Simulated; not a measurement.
Species: Th26+. Configuration: [Kr] 4d10 4f14 5s2 5p2.

Method: Dirac Kohn-Sham, BLYP, spin-unpolarised, spherical densities, finite nucleus; open shells fill j = l - 1/2 first; Fermi nuclear charge, rms radius 5.7848 fm; computed with a radial shooting solver on a logarithmic mesh with Libxc functionals.

Energy parts (eV):
| part | energy |
|---|---|
| total | -714222.75 |
| kinetic | 865185.54 |
| electron-nucleus | -1790601.60 |
| Hartree | 223036.40 |
| exchange-correlation | -11843.10 |

Orbitals (lengths in bohr, moments of r in powers of bohr):
| orbital | occ. | eigenvalue (eV) | <r^4> | <r^2> | <r> | small-component weight |
|---|---|---|---|---|---|---|
| 1s1/2 | 2 | -110357.2 | 2.204e-07 | 0.0002787 | 0.01411 | 1.21e-01 |
| 2s1/2 | 2 | -20992.39 | 0.00003021 | 0.004118 | 0.05846 | 2.84e-02 |
| 2p1/2 | 2 | -20273.82 | 0.00001735 | 0.002847 | 0.04744 | 2.86e-02 |
| 2p3/2 | 4 | -16838.22 | 0.00003164 | 0.004013 | 0.05739 | 2.44e-02 |
| 3s1/2 | 2 | -5748.092 | 0.001072 | 0.02658 | 0.1520 | 9.73e-03 |
| 3p1/2 | 2 | -5417.718 | 0.0009110 | 0.02390 | 0.1428 | 9.70e-03 |
| 3p3/2 | 4 | -4628.945 | 0.001411 | 0.03003 | 0.1607 | 8.46e-03 |
| 3d3/2 | 4 | -4095.314 | 0.0008968 | 0.02258 | 0.1387 | 8.36e-03 |
| 3d5/2 | 6 | -3933.048 | 0.001018 | 0.02421 | 0.1440 | 8.04e-03 |
| 4s1/2 | 2 | -1917.243 | 0.02154 | 0.1228 | 0.3297 | 3.54e-03 |
| 4p1/2 | 2 | -1768.213 | 0.02191 | 0.1224 | 0.3279 | 3.44e-03 |
| 4p3/2 | 4 | -1561.698 | 0.03231 | 0.1493 | 0.3627 | 2.98e-03 |
| 4d3/2 | 4 | -1321.025 | 0.03355 | 0.1482 | 0.3589 | 2.78e-03 |
| 4d5/2 | 6 | -1282.286 | 0.03729 | 0.1566 | 0.3692 | 2.67e-03 |
| 4f5/2 | 6 | -966.4144 | 0.03746 | 0.1473 | 0.3558 | 2.35e-03 |
| 4f7/2 | 8 | -956.2409 | 0.03929 | 0.1512 | 0.3607 | 2.30e-03 |
| 5s1/2 | 2 | -865.0984 | 0.2983 | 0.4685 | 0.6485 | 1.32e-03 |
| 5p1/2 | 2 | -803.2057 | 0.3341 | 0.4936 | 0.6646 | 1.26e-03 |
| 5p3/2 | 0 | -742.2286 | 0.4519 | 0.5755 | 0.7180 | 1.14e-03 |

The highest occupied level is 5p1/2 at -803.21 eV. The density falls to 0.001 e/bohr^3 at r = 1.46 bohr. The electron density at the nucleus is 5.22e+06 e/bohr^3. Summed over all electrons, <r^2> = 7.124 bohr^2, which gives a Langevin (diamagnetic) susceptibility term of -5.64 x 10^-6 cm^3/mol. For comparison, the ionisation energy in NIST's Atomic Spectra Database is 830 eV (theoretical). In exact Kohn-Sham theory the highest level is minus the ionisation energy, but local and semilocal functionals leave it too shallow, through self-interaction and a potential that decays too fast; potentials with the right tail come closer.

Beside tabulated values, note that spin-unpolarised runs miss the spin-polarisation part of the exchange energy of open shells.

Time and hardware: the run behind this took 0.14 s (wall time) on one thread (processor not recorded).
